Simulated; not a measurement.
Results of a calculation; reference values are marked as such.
Cr2+, 22 electrons, occupied as [Ne] 3p6 3d4 4s2 (not the ground configuration). Code: a radial shooting solver on a logarithmic mesh with Libxc functionals. Model: non-relativistic Kohn-Sham, PBEsol, spin-polarised, spherical densities, point nucleus; open shells are filled with parallel spins first.

Local quantities along the radius. ELF = 1/(1 + alpha^2) is the electron localisation function; alpha = (tau - tau_W)/tau_unif compares the Pauli kinetic energy density with that of the uniform gas (summed over spins).

```
   r/bohr * ELF (the largest magnitude, 1, reaches the edge; | marks zero)
 0.002085 |                                                      *
 0.002715 |                                                      *
 0.003507 |                                                      *
 0.004566 |                                                      *
 0.005946 |                                                      *
 0.007743 |                                                      *
     0.01 |                                                      *
  0.01302 |                                                      *
  0.01696 |                                                      *
  0.02208 |                                                      *
  0.02852 |                                                      *
  0.03714 |                                                     *
  0.04836 |                                                  *
  0.06247 |                                        *
  0.08135 |                     *
   0.1059 |              *
   0.1379 |                        *
   0.1782 |                                      *
    0.232 |                                            *
   0.3021 |                                        *
   0.3934 |                 *
   0.5081 |          *
   0.6617 |                           *
   0.8616 |                                    *
    1.122 |                              *
    1.449 |              *
    1.887 |          *
    2.457 |                             *
    3.174 |                                                *
    4.133 |                                                    *
    5.382 |                                                    *
    7.008 |                                                 *
```

On this mesh the ELF has minima near r = 0.11, 0.51, 1.7 bohr, which separate the shells, and maxima near 0.23 (0.82), 0.86 (0.68), 4.7 (0.97).

The run behind this took 0.16 s on one thread (processor not recorded).
